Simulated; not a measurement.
Consider the ligand exchange at the Si–C bond: `FC[SiH2][SiH3]` + `BNC` → `BN(C)[SiH2][SiH3]` + `CF`.

Program: an electronic-structure code. Geometries: PBE0-D4/def2-TZVP. ΔE: electronic, gas phase. CCSD(T)/CBS is the MP2 limit (def2-TZVPP, def2-QZVPP) plus CCSD(T) − MP2 in def2-TZVPP, frozen cores. This one scheme is used for every species. Functionals use def2-TZVPP. One conformer a species, not always the lowest.

**Question.** Is it downhill or uphill in electronic energy at CCSD(T)/CBS, and by how much? (An estimate is asked.)

**Answer.** The program gave: Downhill: ΔE = -58.2 kJ/mol.

**Question.** What do these levels give: PBE0-D4, ωB97X-V, PBE, CCSD(T)/def2-TZVPP, HF/CBS(def2), CCSD/CBS(def2)? (Best estimate.)

**Answer.** Computed: PBE0-D4 -49.7, ωB97X-V -52.2, PBE -38.5, CCSD(T)/def2-TZVPP -58.7, HF/CBS(def2) -56.8, CCSD/CBS(def2) -57.2 kJ/mol.

Largest T1 diagnostic among the species: 0.013.

In def2-TZVPP, CCSD(T) changes the Hartree–Fock value by −3.0 kJ/mol (the triples alone add −1.0 kJ/mol) and MP2 changes it by −8.6 kJ/mol. From PBE to PBE0 (25 % exact exchange), in def2-TZVPP and without D4, ΔE moves by −5.8 kJ/mol.

Wall-clock times of runs on species here (5 to 15 atoms): PBE0-D4/def2-TZVPP single point (4 runs), 0.55 to 4.6 s each; CCSD(T)/def2-TZVPP single point (4 runs), 1.5 s to 18 min each. They ran on 2 to 4 threads of Arm Neoverse V1 or Arm Neoverse V2 (where recorded). Some hosts were shared, so the times are rough. The program was a development build.
